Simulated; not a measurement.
Geometry optimisation, UKS PBE-D4/6-31G*.

The input (input.yaml):

```yaml
crystal:
  periodic: [false, false, false]
  atoms:
    - { symbol: C, position_ang: [-0.5549, 0.2105, 0.4624] }
    - { symbol: O, position_ang: [0.3458, -0.7828, 0.4267] }
    - { symbol: B, position_ang: [1.4168, -0.3775, -0.4777] }
    - { symbol: F, position_ang: [1.4805, -0.7099, -1.8707] }
    - { symbol: H, position_ang: [-1.4292, -0.054, 1.1071] }
    - { symbol: H, position_ang: [-0.1759, 1.2157, 0.8595] }
    - { symbol: H, position_ang: [-1.0218, 0.43, -0.553] }
magnetization:
  spin_polarized: true
  initial_magnetization: 1
basis:
  gaussian: { orbitals: "6-31G*" }
hamiltonian:
  xc: pbe
  dispersion: d4
relax:
  f_tol: 0.02
  max_steps: 40
```

Run as:

```bash
$ dft run input.yaml --threads 1 --pin off --max-ram 2048MiB --backend cpu --events-out ev --progress --plain --runs-dir out
```

Task: Where does it end, and by what steps?

Result: The forces met the threshold. The force dipped under the threshold on the way, but the program's further checks kept it going. After 11 steps the energy has fallen by 1.050 eV; O2 moved furthest, 0.90 Å.

| step | energy less start (eV) | largest force component (eV/Å) | accepted |
| --- | --- | --- | --- |
| 0 | 0.0000 | 4.317 | yes |
| 1 | -0.4685 | 1.976 | yes |
| 2 | -0.6824 | 0.599 | yes |
| 3 | -0.7965 | 0.912 | yes |
| 4 | -0.8852 | 1.410 | yes |
| 5 | -1.0166 | 0.284 | yes |
| 6 | -1.0140 | 0.644 | no |
| 7 | -1.0387 | 0.165 | yes |
| 8 | -1.0475 | 0.116 | yes |
| 9 | -1.0501 | 0.012 | yes |
| 10 | -1.0494 | 0.196 | no |
| 11 | -1.0503 | 0.013 | yes |

```xyz
7
Properties=species:S:1:pos:R:3
C -0.704 0.322 0.437
O 0.065 -0.557 -0.393
B 1.373 -0.311 -0.633
F 2.073 -1.141 -1.405
H -1.104 -0.258 1.285
H -0.094 1.159 0.818
H -1.546 0.718 -0.155
```

Whether the end is a true minimum wasn't checked by a vibrational analysis.

Time of the run: 28 s on 1 thread of Arm Neoverse V2 (shared host), peak memory 0.14 GiB.
